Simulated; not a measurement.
Results of a calculation; reference values are marked as such.
Ionisation ladder of francium, from Fr44+ to Fr65+. Each ion is in the ground configuration listed by NIST, and IE = E(next ion) - E(this ion). Code: a radial shooting solver on a logarithmic mesh with Libxc functionals. Model: Dirac Kohn-Sham, BLYP, spin-unpolarised, spherical densities, finite nucleus; open shells fill j = l - 1/2 first; Fermi nuclear charge, rms radius 5.6951 fm.

| species | configuration | IE, Delta-SCF (eV) | <r> HOMO (bohr) | IE, NIST (eV) | kind | error (eV) |
|---|---|---|---|---|---|---|
| Fr44+ | [Kr] 4d7 | 2318.1 | 0.343 | 2317 | theory | +1.1 |
| Fr45+ | [Kr] 4d6 | 2385.3 | 0.341 | 2384 | theory | +1.3 |
| Fr46+ | [Kr] 4d5 | 2453.0 | 0.339 | 2450 | theory | +3.0 |
| Fr47+ | [Kr] 4d4 | 2567.0 | 0.330 | 2564 | theory | +3.0 |
| Fr48+ | [Kr] 4d3 | 2637.2 | 0.328 | 2631 | theory | +6.2 |
| Fr49+ | [Kr] 4d2 | 2707.9 | 0.326 | 2706 | theory | +1.9 |
| Fr50+ | [Kr] 4d1 | 2779.1 | 0.324 | 2774 | theory | +5.1 |
| Fr51+ | [Kr] | 3054.3 | 0.335 | 3049 | theory | +5.3 |
| Fr52+ | [Ar] 3d10 4s2 4p5 | 3123.2 | 0.334 | 3115 | theory | +8.2 |
| Fr53+ | [Ar] 3d10 4s2 4p4 | 3192.4 | 0.332 | 3190 | theory | +2.4 |
| Fr54+ | [Ar] 3d10 4s2 4p3 | 3261.8 | 0.331 | 3257 | theory | +4.8 |
| Fr55+ | [Ar] 3d10 4s2 4p2 | 3570.8 | 0.307 | 3556 | theory | +14.8 |
| Fr56+ | [Ar] 3d10 4s2 4p1 | 3645.8 | 0.305 | 3635 | theory | +10.8 |
| Fr57+ | [Ar] 3d10 4s2 | 3848.3 | 0.309 | 3828 | theory | +20.3 |
| Fr58+ | [Ar] 3d10 4s1 | 3921.4 | 0.308 | 3907 | semi-emp. | +14.4 |
| Fr59+ | [Ar] 3d10 | 6367.6 | 0.145 | 6365 | theory | +2.6 |
| Fr60+ | [Ar] 3d9 | 6526.8 | 0.144 | 6516 | theory | +10.8 |
| Fr61+ | [Ar] 3d8 | 6687.4 | 0.143 | 6678 | theory | +9.4 |
| Fr62+ | [Ar] 3d7 | 6849.5 | 0.142 | 6849 | theory | +0.5 |
| Fr63+ | [Ar] 3d6 | 7012.9 | 0.142 | 7013 | theory | -0.1 |
| Fr64+ | [Ar] 3d5 | 7177.8 | 0.141 | 7172 | theory | +5.8 |
| Fr65+ | [Ar] 3d4 | 7509.4 | 0.135 | 7500 | theory | +9.4 |

Reference values: NIST Atomic Spectra Database (exp. = measured, semi-emp. = semi-empirical, theory = theoretical value adopted there). The ionisation energy per charge of the ion left behind rises most, in proportion, at Fr59+ ([Ar] 3d10), from 66.464 to 106.13 eV. Spin polarisation and multiplet splitting are left out, so open shells lie too high by an amount that depends on their filling.

Beside tabulated values, note that spin-unpolarised runs miss the spin-polarisation part of the exchange energy of open shells.

Run times: 23 timed runs behind this needed 0.09 to 0.14 s of wall time each (median 0.11 s), on one thread (processor not recorded).
